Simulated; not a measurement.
Calculated with an electronic-structure code (gas phase, PBE0-D4/def2-TZVP geometries, no zero-point term in ΔE). CCSD(T)/CBS adds triple-zeta CCSD(T) − MP2 to the extrapolated MP2 energy (def2 sets, frozen cores). This one scheme is used for every species. DFT in def2-TZVPP. Each species was taken in one conformer, which may not be the lowest.

`CN(C)BO` + `C#CC` → `CC#CBO` + `CNC`  (formal exchange of groups at a B–N bond)

`CN(C)BO`:

Z-matrix (Å, degrees):
```
C
N 1 1.442
H 1 1.097 2 111.0
H 1 1.097 2 111.0 3 119.6
H 1 1.089 2 110.0 3 -120.2
C 2 1.439 1 114.4 3 -59.7
B 2 1.398 1 123.0 3 120.3
H 6 1.090 2 110.0 1 -180.0
H 6 1.097 2 111.3 1 -59.9
H 6 1.097 2 111.3 1 59.9
O 7 1.375 2 119.5 1 -0.0
H 7 1.202 2 119.4 1 180.0
H 11 0.957 7 112.1 2 -180.0
```

`C#CC`:

Cartesian coordinates in Å:
```
C -0.958 -0.490 1.316
C -0.282 -0.144 0.387
C 0.535 0.273 -0.735
H -1.558 -0.796 2.140
H 0.295 -0.307 -1.629
H 0.372 1.329 -0.964
H 1.596 0.135 -0.516
```

`CC#CBO`:

Cartesian coordinates in Å:
```
C -1.743 1.357 0.469
C -0.623 0.510 0.120
C 0.312 -0.203 -0.163
B 1.487 -1.061 -0.591
O 2.000 -1.965 0.279
H -2.604 1.133 -0.167
H -1.489 2.410 0.324
H -2.040 1.215 1.510
H 1.962 -0.944 -1.688
H 2.738 -2.452 -0.093
```

`CNC`:

```xyz
10

C     0.280   -0.975   -0.657
N     0.678    0.177    0.120
C    -0.441    1.011    0.494
H     1.150   -1.602   -0.865
H    -0.126   -0.644   -1.617
H    -0.489   -1.600   -0.172
H     1.174   -0.123    0.948
H    -0.886    1.448   -0.405
H    -0.098    1.834    1.125
H    -1.242    0.474    1.030
```

| level | ΔE (kJ/mol) |
| --- | --- |
| BLYP-D4 | 71.7 |
| SCS-MP2/def2-TZVPP | 77.1 |

Problem. What does CCSD(T)/CBS give? (Estimate.)

Solution. Computed: +79.0 kJ/mol. The listed levels differ from it by -7.3, -1.9 kJ/mol.

Largest T1 diagnostic among the species: 0.014.

The D4 term adds +4.9 kJ/mol with B3LYP and +2.7 kJ/mol with PBE0; it sums over pairs of atoms, weighted by their polarisabilities, and B3LYP, whose exchange is more repulsive, gets the larger term. In def2-TZVPP, CCSD(T) changes the Hartree–Fock value by +8.2 kJ/mol (the triples alone add +0.2 kJ/mol) and MP2 changes it by +8.9 kJ/mol.

CCSD(T)/CBS has its own doubt, a few kJ/mol and more with outer-core shells, so smaller differences from it don't rank the levels.

B3LYP here is the variant with VWN-RPA as its local correlation; programs differ in this.

Wall times of runs on species here (7 to 13 atoms): BLYP-D4/def2-TZVPP single point (4 runs), 0.6 to 1.9 s each; PBE0-D4/def2-TZVPP single point (4 runs), 0.75 to 2.3 s each; PBE0-D4/def2-TZVP relaxation (4 runs), 4.9 to 15 s each; CCSD(T)/def2-TZVPP single point (4 runs), 7 s to 3.1 min each; PBE0-D4/def2-TZVP vibrational analysis (4 runs), 21 s to 2.4 min each. They ran on 2 to 4 threads of various AMD EPYC and Arm Neoverse processors (where recorded). Some hosts were shared, and the program was a development build.
